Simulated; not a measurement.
Consider the formal exchange of groups at the Si–O bond: `C=CO[Si](O)(O)O` + `OCO[SiH2]O` → `O[SiH2]O[Si](O)(O)O` + `C=COCO`.

Computed with an electronic-structure code on PBE0-D4/def2-TZVP structures; ΔE is electronic, products minus reactants. CBS: MP2 limit from def2 TZ/QZ plus the TZ coupled-cluster correction, frozen cores. Functionals use def2-TZVPP. B3LYP here is the variant with VWN-RPA as its local correlation; programs differ in this. One conformer a species, not always the lowest.

| level | ΔE (kcal/mol) | difference from CCSD(T)/CBS |
| --- | --- | --- |
| PBE-D4 | -7.5 | 0.7 |
| ωB97X-V | -7.7 | 0.5 |
| r2SCAN | -8.4 | -0.2 |
| PBE0 | -8.2 | 0.0 |
| B3LYP | -7.8 | 0.4 |
| CCSD/def2-TZVPP | -8.0 | 0.2 |
| CCSD(T)/def2-TZVPP | -8.0 | 0.2 |
| MP2/def2-QZVPP | -8.5 | -0.3 |
| MP2/CBS(def2) | -8.5 | -0.3 |
| CCSD/CBS(def2) | -8.1 | 0.1 |
| CCSD(T)/CBS | -8.2 | 0 |

Largest T1 diagnostic among the species: 0.012.

CCSD(T)/CBS has its own doubt, a few kJ/mol and more with outer-core shells, so smaller differences from it don't rank the levels.

Wall times of runs on species here: CCSD(T)/def2-TZVPP single point (4 runs), 8.5 s to 3.4 min each. They ran on 2 to 4 threads of various AMD EPYC and Arm Neoverse processors, plus one NVIDIA H100 GPU for 2 of the runs. Shared hosts and GPUs; development build.
